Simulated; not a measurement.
Q: Coulomb parameter of the 5f shell of the protactinium ion Pa2+ in the model configuration [Rn] 5f0.5 6d1 7s1.5, as a second difference U = [E(n + 0.5) + E(n - 0.5) - 2 E(n)] / (0.5)^2 with all orbitals relaxed. "Bare": the charge of the atom changes with n. "Screened": the 7s shell takes up the change at fixed total charge, which measures U(5f,5f) + U(7s,7s) - 2 U(5f,7s). All-electron calculation, scalar-relativistic Kohn-Sham, PBE, spin-unpolarised, spherical densities, point nucleus. Program: a radial shooting solver on a logarithmic mesh with Libxc functionals. Estimate both.

A: U(bare) = 12.886 eV, U(screened by 7s) = 3.753 eV, against the Slater integral F0(5f,5f) = 17.711 eV with frozen orbitals.

Run times: 5 timed runs behind this took 0.22 to 0.24 s of wall time each (median 0.24 s), on one thread (processor not recorded).
